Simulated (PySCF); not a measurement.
How methods differ on the ionisation energy of Sg⁷⁶⁺

Sg⁷⁶⁺ [Ar] 3d10 4s2 → Sg⁷⁷⁺ [Ar] 3d10 4s1 [4s1/2^1, M_J = 1/2], as a difference of total energies. Calculation: PySCF 2.14, in an uncontracted even-tempered set (15 s from 17 bohr⁻², ratio 2.8; 14 p from 22 bohr⁻², ratio 2.8; 8 d from 39 bohr⁻², ratio 2.8; 4 f from 85 bohr⁻², ratio 3); the two-component X2C-1e Hamiltonian. Correlated levels: [Ne] frozen; the 60 highest virtual spinors dropped. "Screened" scales the spin-orbit matrix elements by Boettger's factors to mimic the two-electron term; Breit and QED terms are absent.

| method | ionisation energy (eV) |
| --- | --- |
| GHF (spin-free) | 6807.0 |
| GMP2 (spin-free) | 6809.7 |
| GHF (screened spin-orbit) | 6803.3 |
| GMP2 (screened spin-orbit) | 6806.4 |

Q: How much does correlation contribute at GMP2 (screened spin-orbit)?

A: 6806.4 − (6803.3) = 3.1 eV, measured against GHF (screened spin-orbit).

Breit and QED terms and the two-electron picture change are absent.

For comparison: 6840 ± 110 eV (theoretical estimate listed by NIST; NIST Atomic Spectra Database, ionization energies).
